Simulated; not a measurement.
Values are calculated unless marked as measured or tabulated.
Species: Co+. Configuration: [Ar] 3d8. Code: a radial shooting solver on a logarithmic mesh with Libxc functionals. Model: non-relativistic Kohn-Sham, AM05, spin-polarised, spherical densities, point nucleus; open shells are filled with parallel spins first.

Local quantities along the radius. ELF = 1/(1 + alpha^2) is the electron localisation function; alpha = (tau - tau_W)/tau_unif compares the Pauli kinetic energy density with that of the uniform gas (summed over spins); 4 pi r^2 rho is in e/bohr.

| r (bohr) | ELF | alpha | 4 pi r^2 rho |
|---|---|---|---|
| 0.002384 | 1.000 | 0.01527 | 0.8361 |
| 0.003055 | 1.000 | 0.01603 | 1.324 |
| 0.003914 | 1.000 | 0.01706 | 2.076 |
| 0.005016 | 1.000 | 0.01848 | 3.212 |
| 0.006428 | 1.000 | 0.02049 | 4.889 |
| 0.008237 | 0.999 | 0.02339 | 7.282 |
| 0.01056 | 0.999 | 0.02772 | 10.56 |
| 0.01353 | 0.999 | 0.03449 | 14.78 |
| 0.01733 | 0.998 | 0.04565 | 19.80 |
| 0.02221 | 0.996 | 0.06537 | 25.07 |
| 0.02869 | 0.989 | 0.1049 | 29.74 |
| 0.03677 | 0.966 | 0.1865 | 32.20 |
| 0.04712 | 0.879 | 0.3719 | 31.72 |
| 0.06038 | 0.620 | 0.7831 | 28.79 |
| 0.07737 | 0.335 | 1.410 | 25.85 |
| 0.09915 | 0.297 | 1.538 | 26.16 |
| 0.1271 | 0.508 | 0.9838 | 30.69 |
| 0.1628 | 0.748 | 0.5806 | 35.70 |
| 0.2086 | 0.818 | 0.4716 | 34.98 |
| 0.2674 | 0.685 | 0.6784 | 26.77 |
| 0.3426 | 0.276 | 1.620 | 17.44 |
| 0.4391 | 0.217 | 1.898 | 14.66 |
| 0.5626 | 0.572 | 0.8644 | 17.43 |
| 0.721 | 0.766 | 0.5531 | 18.30 |
| 0.9239 | 0.743 | 0.5887 | 14.09 |
| 1.184 | 0.568 | 0.8729 | 8.127 |
| 1.517 | 0.299 | 1.532 | 3.815 |
| 1.944 | 0.125 | 2.643 | 1.611 |
| 2.491 | 0.052 | 4.278 | 0.6282 |
| 3.193 | 0.017 | 7.498 | 0.2063 |
| 4.091 | 0.004 | 16.26 | 0.05008 |

On this mesh the ELF has minima near r = 0.087, 0.39 bohr, which separate the shells, and maxima near 0.21 (0.82), 0.82 (0.77).

The run behind this needed 0.2 s on one thread (processor not recorded).
